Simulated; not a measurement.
A set of 12 reactions (group exchange), with CCSD(T)/CBS values in kJ/mol:

```csv
reaction,ΔE
`C=C[O][AlH][SnH3]` + `[OH][AlH][SiH3]` → `[OH][Al]([SiH3])[SnH3]` + `C=C[O][AlH2]`,-2.3
`NB(Cl)Br` + `C=CCF` → `NB(Cl)CF` + `C=CBr`,110.2
`C[O][SnH]([F])[Cl]` + `NC1=C(O)C1` → `C[O][SnH]([OH])[Cl]` + `NC1=C(F)C1`,55.6
`C=N[SiH2][GeH3]` + `CCNC` → `C=N[SiH2]C` + `CN[CH2][GeH3]`,-4.3
`CCCBO` + `CCBr` → `OBCCBr` + `CCC`,-2.2
`F[SiH2][N]([SiH3])[GaH2]` + `CBN` → `C[B](N)[GaH2]` + `F[SiH2]N[SiH3]`,88.7
`OC[SiH2]O[SiH3]` + `OC(F)(F)F` → `F[SiH2]O[SiH3]` + `OCC(O)(F)F`,-191.1
`CBB(C)[SiH3]` + `[BH]1[O][GeH2]1` → `[SiH3][B]1[O][GeH2]1` + `CBBC`,-7.2
`O=C=[N][Hf]([F])([F])[F]` + `FCS` → `[F][Hf]([F])([F])[SH]` + `O=C=NCF`,52.3
`O[SiH](O)[SiH3]` + `CC` → `CC[SiH](O)[SiH3]` + H₂O,109.8
`C=NB(F)[SiH3]` + `CCCC` → `C=NB[SiH3]` + `CCC(C)F`,162.9
`CC(O)(F)[SiH2]F` + `C[SiH2][SiH2]S` → `C[SiH2][SiH2][SiH2]F` + `CC(O)(F)S`,71.6
```

Computed with an electronic-structure code on PBE0-D4/def2-TZVP structures; ΔE is electronic, products minus reactants. CCSD(T)/CBS adds triple-zeta CCSD(T) − MP2 to the extrapolated MP2 energy (def2 sets, frozen cores). This one scheme is used for every species. Functionals use def2-TZVPP. B3LYP here is the variant with VWN-RPA as its local correlation; programs differ in this. def2 core potentials past Kr. For Br, Ga, Ge, Hf, Sn outer-core shells are correlated without core-valence functions, which leaves a few kJ/mol of doubt a bond. Scalar relativity is left out up to krypton. One conformer a species, not always the lowest.

Task: Give the mean, mean absolute and largest difference (level minus CCSD(T)/CBS, kJ/mol) for: PBE-D4, PBE0-D4, B3LYP-D4, ωB97X-V, B2PLYP, r2SCAN, MP2/def2-TZVPP, SCS-MP2/def2-TZVPP, CCSD/def2-TZVPP, CCSD(T)/def2-TZVPP, MP2/def2-QZVPP, SCS-MP2/def2-QZVPP, MP2/CBS(def2), CCSD/CBS(def2). (Best estimate.)

Result: The calculation gave: 
```tsv
level	mean	mean absolute	largest
PBE-D4	-1.7	8.4	22.9
PBE0-D4	-0.2	6.0	19.9
B3LYP-D4	0.2	3.3	10.1
ωB97X-V	0.4	3.2	12.0
B2PLYP	0.6	2.3	11.9
r2SCAN	0.4	4.6	12.3
MP2/def2-TZVPP	1.4	3.1	8.4
SCS-MP2/def2-TZVPP	1.2	3.2	7.5
CCSD/def2-TZVPP	0.7	1.8	5.2
CCSD(T)/def2-TZVPP	0.1	1.7	6.2
MP2/def2-QZVPP	1.4	3.4	8.4
SCS-MP2/def2-QZVPP	1.3	3.5	6.4
MP2/CBS(def2)	1.3	3.5	8.1
CCSD/CBS(def2)	0.6	1.3	2.7
```

The largest T1 diagnostic in the set is 0.017, for `O=C=[N][Hf]([F])([F])[F]` (customary mark 0.02).

CCSD(T)/CBS is a level of theory with its own doubt, and the functionals carry their triple-zeta basis error, so these figures describe this set and don't rank the functionals.

Wall-clock times of runs on species here (3 to 15 atoms): PBE-D4/def2-TZVPP single point (48 runs), 0.25 to 9.6 s each on 2 to 4 threads, plus one NVIDIA H100 GPU for 4 of the runs; wB97X-V/def2-TZVPP single point (48 runs), 0.5 to 17 s each on 2 to 4 threads, plus one NVIDIA H100 GPU for 4 of the runs; MP2/def2-QZVPP single point (43 runs), 3.5 to 48 s each on 2 to 4 threads, plus one NVIDIA H100 GPU for 6 of the runs; PBE0-D4/def2-TZVP vibrational analysis (31 runs), 0.8 s to 5.3 min each on 2 to 4 threads, plus one NVIDIA H100 GPU for 2 of the runs. They ran on various AMD EPYC, Arm Neoverse and Intel Xeon processors (where recorded). Some hosts and some GPUs were shared, so the times are rough. The program was a development build.
